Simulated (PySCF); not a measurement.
Job file and geometry (Å, from PBE0-D3(BJ)/def2-SVP) of an NMR shielding run on (Me)3Hf-NH-SiH3, GIAO wB97X-D/pcSseg-1 Hf:def2-TZVP NMR shielding, core potentials past Kr, else non-relativistic, gas phase in PySCF 2.14.0, density-fitted response routines; density fitting, a coarse starting grid and PySCF grid level 2 are the driver's defaults:

```
$ OMP_NUM_THREADS=1 python probes_run.py task.json out

{"job": {"kind": "nmr", "xc": "wB97X-D", "basis": {"default": "pcSseg-1", "Hf": "def2-TZVP"}, "pop": false}, "charge": 0, "multiplicity": 1}
Hf     0.215581     0.314226     0.309991
C     -1.878974     0.984846     0.608059
C      1.452344     1.092363     1.981328
C      0.928117     1.237495    -1.580414
N      0.302654    -1.726948     0.172660
Si    -0.622694    -2.583017    -1.028470
H     -2.546833     0.224488     1.049300
H     -2.329790     1.292494    -0.354401
H     -1.902761     1.870070     1.272719
H      2.477003     0.676371     1.984091
H      1.551702     2.192364     1.919772
H      1.002577     0.863380     2.965636
H      1.725403     0.659679    -2.080360
H      1.335157     2.247024    -1.379121
H      0.108868     1.358691    -2.313189
H      0.879465    -2.305762     0.783685
H     -1.347808    -1.517467    -1.795042
H     -1.635610    -3.520465    -0.447512
H      0.222838    -3.366375    -1.984151
```

Task: Write the output of this run.

Result: 
```
coarse grid: 68048 points
cycle   1  E = -514.2233797097  dE = -1.900e+01  |g| = 8.354e-01  |ddm| = 6.694e+00
cycle   2  E = -514.2854552102  dE = -6.208e-02  |g| = 6.932e-01  |ddm| = 1.700e+00
cycle   3  E = -514.3988563005  dE = -1.134e-01  |g| = 1.248e-01  |ddm| = 7.232e-01
cycle   4  E = -514.4016515326  dE = -2.795e-03  |g| = 5.288e-02  |ddm| = 1.220e-01
cycle   5  E = -514.4023634453  dE = -7.119e-04  |g| = 3.977e-03  |ddm| = 5.019e-02
cycle   6  E = -514.4023737198  dE = -1.027e-05  |g| = 2.055e-03  |ddm| = 1.263e-02
cycle   7  E = -514.4023751101  dE = -1.390e-06  |g| = 4.509e-04  |ddm| = 3.686e-03
final grid: 141752 points
cycle   8  E = -514.4054620714  dE = -2.183e-04  |g| = 3.206e-03  |ddm| = 1.152e-01
cycle   9  E = -514.4054652891  dE = -3.218e-06  |g| = 8.505e-04  |ddm| = 8.409e-03
cycle  10  E = -514.4054654873  dE = -1.982e-07  |g| = 5.940e-04  |ddm| = 2.833e-03
cycle  11  E = -514.4054655842  dE = -9.691e-08  |g| = 1.594e-04  |ddm| = 5.446e-04
cycle  12  E = -514.4054655929  dE = -8.707e-09  |g| = 6.821e-05  |ddm| = 2.710e-04
cycle  13  E = -514.4054655946  dE = -1.681e-09  |g| = 1.973e-05  |ddm| = 1.354e-04
cycle  14  E = -514.4054655949  dE = -2.378e-10  |g| = 4.083e-06  |ddm| = 3.762e-05
converged SCF energy = -514.4054655949

GIAO shielding tensors (ppm)
atom      isotropic    diamagn.    paramagn.     s11        s22        s33       span
  0 Hf         nan         nan         nan        nan        nan        nan        nan
  1 C      154.935     254.584     -99.648    125.071    147.780    191.954     66.883
  2 C      153.226     254.681    -101.456    129.965    136.028    193.684     63.719
  3 C      156.657     254.405     -97.748    128.422    149.580    191.968     63.546
  4 N      129.937     325.738    -195.801    -47.435    168.599    268.647    316.082
  5 Si     420.937     878.995    -458.059    361.219    432.176    469.415    108.196
  6 H       30.567      31.310      -0.744     28.363     30.157     33.180      4.817
  7 H       31.101      31.642      -0.541     28.166     31.114     34.022      5.856
  8 H       30.951      30.729       0.222     27.936     30.975     33.943      6.007
  9 H       31.027      30.815       0.212     28.740     30.506     33.836      5.096
 10 H       30.568      30.607      -0.039     28.033     30.246     33.425      5.391
 11 H       31.059      30.781       0.278     28.479     30.916     33.781      5.301
 12 H       30.707      31.189      -0.482     28.228     30.310     33.583      5.354
 13 H       30.927      30.784       0.143     27.976     30.779     34.026      6.050
 14 H       31.105      31.665      -0.560     28.305     30.836     34.175      5.870
 15 H       27.604      31.964      -4.359     26.265     26.369     30.179      3.914
 16 H       26.513      31.169      -4.656     24.520     24.911     30.106      5.587
 17 H       26.665      28.255      -1.590     23.559     25.037     31.399      7.840
 18 H       26.666      28.237      -1.571     23.551     25.053     31.394      7.842
```

Task: Turn these shieldings into chemical shifts. Scale: ¹³C (σref 184.54) and ²⁹Si (σref 352.93) and ¹H (σref 31.38) vs TMS; ¹⁵N (σref 263.98) against NH3 (reference shieldings calculated alike).

Result: Averaging equivalent atoms: C 1/2/3: 29.6; N 4: 134.0; Si 5: -68.0; H 16/17/18: 4.77; H 15: 3.78; H 6/7/8/9/10/11/12/13/14: 0.49 ppm. No reference was computed at this level for Hf. Experimental scales use liquid or dissolved standards, which lie at an offset from isolated NH3 (liquid NH3: subtract about 20 ppm).

Hf is described by an effective core potential, so it has no shielding of its own here; spin–orbit effects on the atoms bonded to it, which can be large, are absent, and the values of these neighbours are rough.

Size and cost of the density-fitted run: 197 basis functions, 40 s wall time on 1 thread of an Arm Neoverse V1, shared host; peak memory 1.1 GiB.
